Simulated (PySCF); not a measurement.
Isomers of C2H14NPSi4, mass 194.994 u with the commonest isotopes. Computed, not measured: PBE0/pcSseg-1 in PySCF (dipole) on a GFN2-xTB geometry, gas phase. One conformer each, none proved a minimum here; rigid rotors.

Problem. Order these by rotational constant C, smallest first.
A. `[CH3:1][CH2:2][Si@:3]1([NH2:4])[SiH2:5][Si@@H:6]([PH2:7])[SiH2:8]1` with C1–C2–Si3–N4 77°, C2–Si3–N4–H 180° and -37°, Si5–Si6–P7–H -42° and 50°
B. `[CH3:1][Si@@H:2]1[SiH2:3][NH:4][CH2:5][SiH2:6][Si@@H:7]1[PH2:8]` with Si6–Si7–P8–H -168° and -75°, C1–Si2–Si3–N4 -96°, Si2–Si3–N4–C5 -59°, Si3–N4–C5–Si6 88°, N4–C5–Si6–Si7 -65°
C. `[SiH3:1][CH2:2][NH:3][Si@@H:4]1[CH2:5][SiH2:6][Si@@H:7]1[PH2:8]` with Si1–C2–N3–Si4 -89°, C2–N3–Si4–C5 -62°, Si6–Si7–P8–H -47° and 46°
D. `[CH3:1][Si@@H:2]1[SiH2:3][NH:4][CH2:5][SiH2:6][Si@H:7]1[PH2:8]` with Si6–Si7–P8–H 55° and -37°, C1–Si2–Si3–N4 -107°, Si2–Si3–N4–C5 49°, Si3–N4–C5–Si6 -95°, N4–C5–Si6–Si7 58°

Solution. C (352.0 MHz), A (430.2 MHz), B (445.7 MHz), D (504.6 MHz).

Problem. Order these by radius of gyration √(Σ m r²/M), smallest first.
A. `[CH3:1][Si@@H:2]1[SiH2:3][NH:4][CH2:5][SiH2:6][Si@H:7]1[PH2:8]` with Si6–Si7–P8–H 55° and -37°, C1–Si2–Si3–N4 -107°, Si2–Si3–N4–C5 49°, Si3–N4–C5–Si6 -95°, N4–C5–Si6–Si7 58°
B. `[CH3:1][CH2:2][Si@:3]1([NH2:4])[SiH2:5][Si@@H:6]([PH2:7])[SiH2:8]1` with C1–C2–Si3–N4 77°, C2–Si3–N4–H 180° and -37°, Si5–Si6–P7–H -42° and 50°
C. `[SiH3:1][CH2:2][NH:3][Si@@H:4]1[CH2:5][SiH2:6][Si@@H:7]1[PH2:8]` with Si1–C2–N3–Si4 -89°, C2–N3–Si4–C5 -62°, Si6–Si7–P8–H -47° and 46°
D. `[CH3:1][Si@@H:2]1[SiH2:3][NH:4][CH2:5][SiH2:6][Si@@H:7]1[PH2:8]` with Si6–Si7–P8–H -168° and -75°, C1–Si2–Si3–N4 -96°, Si2–Si3–N4–C5 -59°, Si3–N4–C5–Si6 88°, N4–C5–Si6–Si7 -65°

Solution. A (2.436 Å), D (2.477 Å), B (2.586 Å), C (2.782 Å).

Problem. Order these by out-of-plane moment Σ m c² = (Ia + Ib − Ic)/2, smallest first.
A. `[SiH3:1][CH2:2][NH:3][Si@@H:4]1[CH2:5][SiH2:6][Si@@H:7]1[PH2:8]` with Si1–C2–N3–Si4 -89°, C2–N3–Si4–C5 -62°, Si6–Si7–P8–H -47° and 46°
B. `[CH3:1][Si@@H:2]1[SiH2:3][NH:4][CH2:5][SiH2:6][Si@H:7]1[PH2:8]` with Si6–Si7–P8–H 55° and -37°, C1–Si2–Si3–N4 -107°, Si2–Si3–N4–C5 49°, Si3–N4–C5–Si6 -95°, N4–C5–Si6–Si7 58°
C. `[CH3:1][Si@@H:2]1[SiH2:3][NH:4][CH2:5][SiH2:6][Si@@H:7]1[PH2:8]` with Si6–Si7–P8–H -168° and -75°, C1–Si2–Si3–N4 -96°, Si2–Si3–N4–C5 -59°, Si3–N4–C5–Si6 88°, N4–C5–Si6–Si7 -65°
D. `[CH3:1][CH2:2][Si@:3]1([NH2:4])[SiH2:5][Si@@H:6]([PH2:7])[SiH2:8]1` with C1–C2–Si3–N4 77°, C2–Si3–N4–H 180° and -37°, Si5–Si6–P7–H -42° and 50°

Solution. C (62.75 u·Å²), A (72.88 u·Å²), D (129.63 u·Å²), B (155.19 u·Å²).

| SMILES | point group | Ia (u·Å²) | Ib (u·Å²) | Ic (u·Å²) | κ | μa (D) | μb (D) | μc (D) |
| --- | --- | --- | --- | --- | --- | --- | --- | --- |
| CC[Si@]1(N)[SiH2][Si@@H](P)[SiH2]1 | C1 | 347.67 | 1086.44 | 1174.84 | -0.93 | 2.45 | 0.51 | 1.22 |
| C[Si@@H]1[SiH2]NC[SiH2][Si@H]1P | C1 | 555.21 | 756.74 | 1001.58 | -0.20 | 0.98 | 0.86 | 0.31 |
| [SiH3]CN[Si@@H]1C[SiH2][Si@@H]1P | C1 | 430.45 | 1151.17 | 1435.87 | -0.79 | 0.99 | 0.50 | 0.93 |
| C[Si@@H]1[SiH2]NC[SiH2][Si@@H]1P | C1 | 492.98 | 766.33 | 1133.81 | -0.26 | 0.68 | 0.76 | 0.90 |

Time and hardware: 4 timed runs behind this (PBE0/pcSseg-1 NMR shielding; inputs of 22 atoms) took 69 s to 2.2 min of wall time each, on one thread of Arm Neoverse N1 or Arm Neoverse V1. The hosts were shared, so the times are rough.
